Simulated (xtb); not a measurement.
xtb input (GFN2-xTB):

```bash
xtb mol.xyz --gfn 2 --ohess tight --chrg -1 --uhf 1
```
mol.xyz:
```
2

N      0.76724791     0.00877635     0.00743569
P     -0.75715572     0.03367688     0.03846829
```

Output:

```
-----------------------------------------------------------
     |                   =====================                   |
     |                           x T B                           |
     |                   =====================                   |
     |                         S. Grimme                         |
     |          Mulliken Center for Theoretical Chemistry        |
     |                    University of Bonn                     |
      -----------------------------------------------------------

   xtb is free software: you can redistribute it and/or modify it under
   the terms of the GNU Lesser General Public License as published by
   the Free Software Foundation, either version 3 of the License, or
   (at your option) any later version.

   xtb is distributed in the hope that it will be useful,
   but WITHOUT ANY WARRANTY; without even the implied warranty of
   MERCHANTABILITY or FITNESS FOR A PARTICULAR PURPOSE.  See the
   GNU Lesser General Public License for more details.

   Cite this work as:
   * C. Bannwarth, E. Caldeweyher, S. Ehlert, A. Hansen, P. Pracht,
     J. Seibert, S. Spicher, S. Grimme, WIREs Comput. Mol. Sci., 2020, 11,
     e01493. DOI: 10.1002/wcms.1493

   for GFN2-xTB:
   * C. Bannwarth, S. Ehlert and S. Grimme., J. Chem. Theory Comput., 2019,
     15, 1652-1671. DOI: 10.1021/acs.jctc.8b01176
   for GFN1-xTB:
   * S. Grimme, C. Bannwarth, P. Shushkov, J. Chem. Theory Comput., 2017,
     13, 1989-2009. DOI: 10.1021/acs.jctc.7b00118
   for GFN0-xTB:
   * P. Pracht, E. Caldeweyher, S. Ehlert, S. Grimme, ChemRxiv, 2019, preprint.
     DOI: 10.26434/chemrxiv.8326202.v1
   for GFN-FF:
   * S. Spicher and S. Grimme, Angew. Chem. Int. Ed., 2020, 59, 15665-15673.
     DOI: 10.1002/anie.202004239

   for ALPB and GBSA implicit solvation:
   * S. Ehlert, M. Stahn, S. Spicher, S. Grimme, J. Chem. Theory Comput.,
     2021, 17, 4250-4261. DOI: 10.1021/acs.jctc.1c00471

   for ddCOSMO and CPCM-X implicit solvation:
   * M. Stahn, S. Ehlert, S. Grimme, J. Phys. Chem. A,
     2023, XX, XXXX-XXXX. DOI: 10.1021/acs.jpca.3c04382

   for DFT-D4:
   * E. Caldeweyher, C. Bannwarth and S. Grimme, J. Chem. Phys., 2017,
     147, 034112. DOI: 10.1063/1.4993215
   * E. Caldeweyher, S. Ehlert, A. Hansen, H. Neugebauer, S. Spicher,
     C. Bannwarth and S. Grimme, J. Chem. Phys., 2019, 150, 154122.
     DOI: 10.1063/1.5090222
   * E. Caldeweyher, J.-M. Mewes, S. Ehlert and S. Grimme, Phys. Chem. Chem. Phys.
     2020, 22, 8499-8512. DOI: 10.1039/D0CP00502A

   for sTDA-xTB:
   * S. Grimme and C. Bannwarth, J. Chem. Phys., 2016, 145, 054103.
     DOI: 10.1063/1.4959605

   in the mass-spec context:
   * V. Asgeirsson, C. Bauer and S. Grimme, Chem. Sci., 2017, 8, 4879.
[...]
Topologies differ in total number of bonds
Writing topology from bond orders to xtbtopo.mol

molecular dipole:
                 x           y           z       tot (Debye)
 q only:        0.668      -0.051      -0.057
   full:        0.382      -0.047      -0.051       0.986
molecular quadrupole (traceless):
                xx          xy          yy          xz          yz          zz
 q only:       -2.033       0.090       1.017       0.106      -0.005       1.016
  q+dip:       -1.935       0.071       0.968       0.084      -0.004       0.967
Molecule has the following symmetry elements: (Cinf) (sigma)
It seems to be the Cinfv point group
   full:       -4.068       0.123       2.035       0.149      -0.006       2.033

           -------------------------------------------------
          |                Geometry Summary                 |
           -------------------------------------------------

      molecular mass/u    :       44.9804652
   center of mass at/Å    :       -0.2806753       0.0258953       0.0287694
  moments of inertia/u·Å² :        0.5588592E-15   0.2215046E+02   0.2215046E+02
rotational constants/cm⁻¹ :        0.3016436E+17   0.7610512E+00   0.7610512E+00

 * 1 selected distances

     #   Z          #   Z                                           value/Å
     0   0          0   0                                         0.0000000 (max)

 * 0 distinct bonds (by element types)

   Z      Z             #   av. dist./Å        max./Å        min./Å

           -------------------------------------------------
          |               Frequency Printout                |
           -------------------------------------------------
 vibrational frequencies (cm⁻¹)
eigval :        0.00     0.00     0.00     0.00     0.00  1360.63
 reduced masses (amu)
   1: 25.69   2: 25.69   3: 25.69   4: 19.29   5: 19.29   6: 19.29
 IR intensities (km·mol⁻¹)
   1: 21.67   2: 21.67   3: 21.67   4:  0.27   5:  0.27   6: 36.69
 Raman intensities (Ä⁴*amu⁻¹)
   1:  0.00   2:  0.00   3:  0.00   4:  0.00   5:  0.00   6:  0.00
 output can be read by thermo (or use thermo option).
 writing <g98.out> molden fake output.
 recommended (thermochemical) frequency scaling factor: 1.0
           -------------------------------------------------
          |             Thermodynamic Functions             |
           -------------------------------------------------

cin symmetry found (for desy threshold:  0.10E+00) used in thermo

          ...................................................
          :                      SETUP                      :
          :.................................................:
          :  # frequencies                           1      :
          :  # imaginary freq.                       0      :
          :  linear?                              true      :
          :  only rotor calc.                    false      :
          :  symmetry                              cin      :
          :  rotational number                       1      :
          :  scaling factor                  1.0000000      :
          :  rotor cutoff                   50.0000000 cm⁻¹ :
          :  imag. cutoff                  -20.0000000 cm⁻¹ :
          :.................................................:

    mode    ω/cm⁻¹     T·S(HO)/kcal·mol⁻¹    T·S(FR)/kcal·mol⁻¹   T·S(vib)
   ------------------------------------------------------------------------
   ------------------------------------------------------------------------

   temp. (K)  partition function   enthalpy   heat capacity  entropy
                                   cal/mol     cal/K/mol   cal/K/mol   J/K/mol
 298.15  VIB   1.00                    5.483      0.121      0.021
         ROT   272.                  592.502      1.987     13.130
         INT   273.                  597.985      2.108     13.151
         TR   0.292E+27             1481.254      4.968     37.320
         TOT                        2079.2386     7.0763    50.4703   211.1678

       T/K    H(0)-H(T)+PV         H(T)/Eh          T*S/Eh         G(T)/Eh
   ------------------------------------------------------------------------
    298.15    0.331348E-02    0.641323E-02    0.239801E-01   -0.175669E-01
   ------------------------------------------------------------------------

         :::::::::::::::::::::::::::::::::::::::::::::::::::::
         ::                  THERMODYNAMIC                  ::
         :::::::::::::::::::::::::::::::::::::::::::::::::::::
         :: total free energy          -5.580124157689 Eh   ::
         ::.................................................::
         :: total energy               -5.562557304879 Eh   ::
         :: zero point energy           0.003099748753 Eh   ::
Note: The following floating-point exceptions are signalling: IEEE_DENORMAL
normal termination of xtb
         :: G(RRHO) w/o ZPVE           -0.020666601563 Eh   ::
         :: G(RRHO) contrib.           -0.017566852810 Eh   ::
         :::::::::::::::::::::::::::::::::::::::::::::::::::::

optimized geometry written to: xtbopt.xyz

           -------------------------------------------------
          | TOTAL ENERGY               -5.562557304879 Eh   |
          | TOTAL ENTHALPY             -5.556144078439 Eh   |
          | TOTAL FREE ENERGY          -5.580124157689 Eh   |
          | GRADIENT NORM               0.000103237635 Eh/α |
          | HOMO-LUMO GAP               0.000000000010 eV   |
           -------------------------------------------------

------------------------------------------------------------------------
------------------------------------------------------------------------
 total:
 SCF:
 ANC optimizer:
 analytical hessian:
```
